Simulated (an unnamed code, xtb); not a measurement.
One start relaxed at several levels (xtb for GFN2-xTB, else the unnamed code in def2-TZVP; the unnamed code runs restricted): TiCl3(OH), start shape: seesaw, trans Cl/Cl.

```xyz
6

Ti     0.7542    -0.0536    -0.0746
Cl     1.6054     1.7506     1.8245
Cl    -0.0969    -1.8578    -1.9736
Cl     0.6089     1.9726    -1.9344
O     -1.1368    -0.5731     1.2664
H     -1.7348    -1.2386     0.8917
```
Charge 0, spin multiplicity 1.

Bonds are judged by distance (1.2 times the sum of covalent radii, 1.32 for bridging hydrogen, 1.5 where pieces are held stiffly; atoms across a flat four-ring of two O, N, S or halogen bridges, and doubly bridged s-block atoms, are not joined).

```tsv
level	first stationary point	lowering from it (kcal/mol)	final structure	point group	Cl–Ti bonds (Å)	O–Ti bonds (Å)	O–H bonds (Å)	lowest mode (cm⁻¹)	rough cost (core-s, shared machine)
GFN2-xTB	minimum	0.0	same bonds, four-coordinate with largest angles of 115° and 115°	C3v	2.127	1.667	0.959	114	-
PBE	minimum	0.0	same bonds, tetrahedral	Cs	2.197 to 2.198	1.774	0.970	94	300
B3LYP (VWN5)	minimum	0.0	same bonds, tetrahedral	Cs	2.197 to 2.198	1.759	0.961	75	700
```
